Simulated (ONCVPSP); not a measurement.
**PBE ONCV dataset for Np, scalar-relativistic all-electron reference.**

neptunium, optimised norm-conserving Vanderbilt (ONCV), made with ONCVPSP 4.0.1 (PBE, scalar-relativistic). Core [Xe] 4f14 5d10, reference 5f4 6s2 6p6 6d1 7s2. Waves: 6s+7s: rc 1.85 bohr, ncon 5, nbas 8, qcut 5.6 1/bohr, 2 projectors; 6p: rc 2.15 bohr, ncon 4, nbas 7, qcut 5.3 1/bohr, 2 projectors, debl 2.9 Ha; 6d: rc 3.35 bohr, ncon 3, nbas 8, qcut 3.8 1/bohr, 2 projectors, debl 3.2 Ha; 5f: rc 1.45 bohr, ncon 3, nbas 7, qcut 12.7 1/bohr, 1 projector. Local part: polynomial inside 1.25 bohr (lpopt 5, dvloc0 0 Ha). Core correction: Teter function fitted to the true core (icmod 2), fcfact 0.55.

(1) Is a potential produced?

Results:

(1) No. ONCVPSP 4.0.1 stopped with "ERROR pspot: first pseudo wave function has node, program will stop": the optimised pseudo-wave of the first projector has a node, so the radial equation cannot be inverted for a potential. It happened in the s channel.

Cost: the ONCVPSP run behind this lasted 0.31 s of wall time on one thread (processor not recorded).
